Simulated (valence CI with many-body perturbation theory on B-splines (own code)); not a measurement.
**A CI+MBPT run for Rf XXIII**

Calculated by configuration interaction combined with many-body perturbation theory (CI+MBPT): four valence electrons over a frozen Dirac-Fock core [Xe] 4f14 5d10, a basis of 8 s, 8 p, 9 d, 9 f, 6 g, 3 h, 2 i functions for each j, with the one-electron correlation potential Σ1 (screened to all orders), the two-electron term Σ2, the three-electron term Σ3, Breit, model QED; selected single and double excitations, second order for the rest (own B-spline code, finite nucleus).

Command, and the settings that its task file holds:

```sh
python run_cv.py task.json out
```

```
atom Rf  Z=104  mass_number=267  rms_radius_fm=5.9532
core [Xe] 4f14 5d10
valence 5f2 6s2
avg = 1
basis = L
breit = 1
cap = 40000
capref = 1200
cscale = 1
de = 0.0
dress = 0
eps = 2e-08
h = 0.27
hh = 1
l2 = 3
lcore = 6
maxit = 60
n2 = 5
natural = 1
nlev = 60
nno = [5, 5, 6, 7, 5, 3, 2]
nroot = 26
nsp = [3, 3, 3, 2, 1, 0, 0]
pt2 = 1
qed = 1
rpa = 1
s1 = 1
s2 = 1
s3 = 1
screen = 1
tol = 2e-05
```

It took 7.4 min on 1 thread of Arm Neoverse V1, on a shared host.

Log. The first blocks belong to the next ion, which gives the ionisation energy. Fields: 2J, parity (1 odd), roots, reference size, generating configurations, candidates as configurations/state functions, variational space P, stored matrix elements, Davidson steps; e2 is the range of second-order energies in hartree. The first line gives the box (bohr), its intervals, the orbitals and the steps of their self-consistent field. Window is the range of levels sought, series limit the energy at which the first omitted orbital would enter, core excitation an estimate of the first excitation out of the core, left out the lowest levels not solved, and shifts from estimates the range by which levels moved from their first estimate, all in cm⁻¹.

```
rmax 8.2 intervals 60 orbitals 82 references ['5f2 6s2', '5f3 6s', '5f4', '5f 6s2 6p', '5f2 6s 6p'] scf 5 t 1.8
2J=5 par=1 roots 2 ref 44 generators 5 cand 5988/15922 P 1489/4000 nnz 3.7e+06 it 5
2J=5 par=1 roots 2 ref 44 generators 14 cand 10106/28204 P 2478/6831 nnz 9e+06 it 5
   second order: generators 26 cand 18614/53863 e2 -0.00004 -0.00003
2J=7 par=1 roots 2 ref 40 generators 6 cand 5993/17142 P 1335/3999 nnz 3.3e+06 it 5
2J=7 par=1 roots 2 ref 40 generators 15 cand 14351/47043 P 2834/8689 nnz 1.4e+07 it 5
   second order: generators 24 cand 19471/62081 e2 -0.00005 -0.00003
reference levels 830, estimated 115, window 192511 1/cm; series limit 2237017, core excitation 1302918
2J=8 par=0 roots 4 ref 96 generators 12 cand 14487/118086 P 1577/7993 nnz 8.8e+06 it 5
2J=8 par=0 roots 4 ref 96 generators 29 cand 44356/560247 P 4937/34401 nnz 1.3e+08 it 7
   second order: generators 52 cand 73245/967850 e2 -0.00021 -0.00012
2J=4 par=0 roots 4 ref 91 generators 12 cand 14321/93266 P 1965/7993 nnz 7.6e+06 it 5
2J=4 par=0 roots 4 ref 91 generators 45 cand 62365/570566 P 5846/29276 nnz 8.3e+07 it 6
   second order: generators 63 cand 81979/772243 e2 -0.00017 -0.00011
2J=10 par=0 roots 2 ref 72 generators 5 cand 12731/107492 P 1019/7998 nnz 1.1e+07 it 5
2J=10 par=0 roots 2 ref 72 generators 14 cand 40988/489085 P 3225/29539 nnz 1.3e+08 it 6
   second order: generators 24 cand 59155/753585 e2 -0.00021 -0.00019
2J=6 par=0 roots 3 ref 86 generators 10 cand 14607/112073 P 1770/7998 nnz 7.5e+06 it 5
2J=6 par=0 roots 3 ref 86 generators 32 cand 53414/511537 P 5115/27193 nnz 7.7e+07 it 6
   second order: generators 57 cand 78507/837396 e2 -0.00020 -0.00012
2J=0 par=0 roots 3 ref 29 generators 10 cand 13353/28856 P 3423/6214 nnz 4.1e+06 it 5
2J=0 par=0 roots 3 ref 29 generators 24 cand 37177/88927 P 5664/10825 nnz 9.3e+06 it 6
   second order: generators 47 cand 65457/167841 e2 -0.00008 -0.00006
2J=12 par=0 roots 3 ref 60 generators 7 cand 11700/93453 P 1423/7996 nnz 9.5e+06 it 6
2J=12 par=0 roots 3 ref 60 generators 22 cand 41529/501382 P 4404/32785 nnz 1.4e+08 it 6
   second order: generators 32 cand 50029/625225 e2 -0.00027 -0.00015
2J=2 par=0 roots 2 ref 51 generators 6 cand 11900/57793 P 1640/7995 nnz 1.1e+07 it 4
2J=2 par=0 roots 2 ref 51 generators 18 cand 41745/264598 P 3916/20906 nnz 5.7e+07 it 5
   second order: generators 24 cand 52028/335841 e2 -0.00013 -0.00013
2J=8 par=1 roots 10 ref 50 generators 6 cand 12410/115547 P 871/8000 nnz 1.1e+07 it 9
...
2J=16 par=1 roots 3 ref 6 generators 7 cand 19788/194819 P 3952/27958 nnz 1.2e+08 it 8
   second order: generators 26 cand 41071/440485 e2 -0.00011 -0.00010
2J=0 par=1 roots 2 ref 11 generators 4 cand 9654/19167 P 3040/6672 nnz 6.9e+06 it 4
2J=0 par=1 roots 2 ref 11 generators 12 cand 26036/68278 P 4806/10994 nnz 1.5e+07 it 5
   second order: generators 28 cand 48677/132069 e2 -0.00007 -0.00005
2J=18 par=1 roots 1 ref 1 generators 1 cand 3937/26475 P 1553/8000 nnz 1.1e+07 it 4
2J=18 par=1 roots 1 ref 1 generators 5 cand 16985/145201 P 2481/14841 nnz 3.8e+07 it 5
   second order: generators 12 cand 33022/306055 e2 -0.00012 -0.00012
left out: unestimated 276354, estimated 209081, shifts from estimates -161 to 52
operators 9.6
```

The Davidson iterations converged.

No measured spectrum was set against this ion. As an estimate, terms of the open shell hold to a few per cent of their energy, and close levels can change places; configurations with another count of f electrons can be misplaced by thousands of cm⁻¹. Core correlation moves these levels by up to 15000 cm⁻¹, and in measured spectra 5 to 20 % of such shifts remained as error; rates that hang on mixing are uncertain with them. The start configuration was taken from a lighter ion of the sequence.

- Valence energy: -81.13707 hartree
- Ionisation energy: 506.71 eV
- Reference configurations for the orbitals: 5f2 6s2, 5f3 6s, 5f4, 5f 6s2 6p, 5f2 6s 6p
- Radial orbitals: 82
- Box radius: 8.193 bohr
- Largest variational space: 34401
- Lowest levels: (5f5/2^2 6s^2) J=4 0.0, (5f5/2^2 6s^2) J=2 12007, (5f5/2 5f7/2 6s^2) J=5 35267, (5f5/2 5f7/2 6s^2) J=4 42373, (5f5/2 5f7/2 6s^2) J=3 42540, (5f5/2^2 6s^2) J=0 46004, (5f5/2 5f7/2 6s^2) J=6 56736, (5f5/2 5f7/2 6s^2) J=2 60599, (5f5/2 5f7/2 6s^2) J=1 69320, (5f7/2^2 6s^2) J=4 80991, (5f7/2^2 6s^2) J=6 83578, (5f5/2^3 6s) J=4 87660, (5f5/2^3 6s) J=5 97640, (5f7/2^2 6s^2) J=2 100690 cm⁻¹

Levels are named by their leading jj configuration (3d3/2^4 stands for four electrons in 3d with j = 3/2), which in mixed levels can hold well under half, so a name can repeat and another be missing.
